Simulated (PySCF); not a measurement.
**A ladder of Hamiltonians for Ds(98+) (darmstadtium, charge +98)**

Occupied: 1s1/2, 2s1/2, 2p1/2, 2p3/2, 3s1/2. Hartree-Fock calculated with PySCF 2.14 in an even-tempered Gaussian basis (18 s from 22 bohr⁻², ratio 2.3; 17 p from 26 bohr⁻², ratio 2.3), Gaussian nucleus throughout. NR is non-relativistic, sf-X2C the spin-free one-electron X2C Hamiltonian, X2C adds the bare one-electron spin-orbit term, X2C-SNSO screens it by Boettger's factors, DC is four-component Dirac-Coulomb, and the Gaunt and Breit terms are added at first order (total energies over the DC spinors, levels after relaxing the spinors in that mean field). QED terms are absent. Levels marked empty are virtual spinors of this ion; the basis has s and p functions only, so 3d, which can lie below the n = 4 levels, is absent.

```json
{"Hamiltonian": "NR", "E (hartree)": "-24400.3179"}
{"Hamiltonian": "sf-X2C", "E (hartree)": "-29272.0756"}
{"Hamiltonian": "X2C", "E (hartree)": "-29527.4448"}
{"Hamiltonian": "X2C-SNSO", "E (hartree)": "-29515.8646"}
{"Hamiltonian": "DC", "E (hartree)": "-29549.0552"}
{"Hamiltonian": "DC+Gaunt", "E (hartree)": "-29489.9878"}
{"Hamiltonian": "DC+Breit", "E (hartree)": "-29494.7136"}
```

| level (eV) | NR | sf-X2C | X2C | X2C-SNSO | DC | DC+Gaunt | DC+Breit |
| --- | --- | --- | --- | --- | --- | --- | --- |
| 1s1/2 | -156961.8 | -194413.0 | -194201.5 | -194211.2 | -194633.1 | -193680.7 | -193737.9 |
| 2s1/2 | -36504.8 | -47844.3 | -47789.6 | -47792.0 | -47875.1 | -47749.1 | -47760.8 |
| 2p1/2 | -35900.1 | -39125.3 | -47081.4 | -46853.8 | -46956.1 | -46744.3 | -46759.3 |
| 2p3/2 | -35900.1 | -39125.3 | -36837.1 | -36874.2 | -36914.9 | -36805.4 | -36821.7 |
| 3s1/2 | -15585.4 | -19183.9 | -19173.7 | -19174.1 | -19194.5 | -19160.1 | -19164.5 |
| 3p1/2 (empty) | -15224.3 | -16556.2 | -18720.0 | -18660.5 | -18688.0 | -18634.2 | -18639.8 |
| 3p3/2 (empty) | -15224.3 | -16556.2 | -15902.3 | -15913.0 | -15922.4 | -15893.5 | -15899.4 |
| 4s1/2 (empty) | -8523.1 | -10035.1 | -10031.2 | -10031.3 | -10039.1 | -10026.2 | -10028.1 |

**Question.** How large are the two-electron picture-change error of X2C and the Breit correction in the total energy?

**Answer.** X2C-1e lies 21.6104 hartree above Dirac-Coulomb; Gaunt adds 59.0673 and the full Breit term 54.3415 hartree.

| interval (eV) | X2C | X2C-SNSO | DC | DC+Gaunt | DC+Breit |
| --- | --- | --- | --- | --- | --- |
| 2p3/2 − 2p1/2 | 10240 | 9980 | 10040 | 9939 | 9938 |
| 3p3/2 − 3p1/2 | 2818 | 2748 | 2766 | 2741 | 2740 |

Weight of the small component: 1s1/2 0.197, 2s1/2 0.0492, 2p1/2 0.0495, 2p3/2 0.0384, 3s1/2 0.0193, 3p1/2 0.0191, 3p3/2 0.0162, 4s1/2 0.00998.

Koopmans' value for the highest occupied level at DC+Breit: 19164.5 eV, against an ionisation energy of 19100 ± 500 eV (theoretical estimate listed by NIST; NIST Atomic Spectra Database, ionization energies); the former lacks relaxation, correlation, QED and recoil.

The whole ladder took 160 s of wall time on 1 thread of Neoverse-V1 (shared host), launched as `OMP_NUM_THREADS=1 python relrun3.py TASK.json OUT` (a driver that calls PySCF for each Hamiltonian).
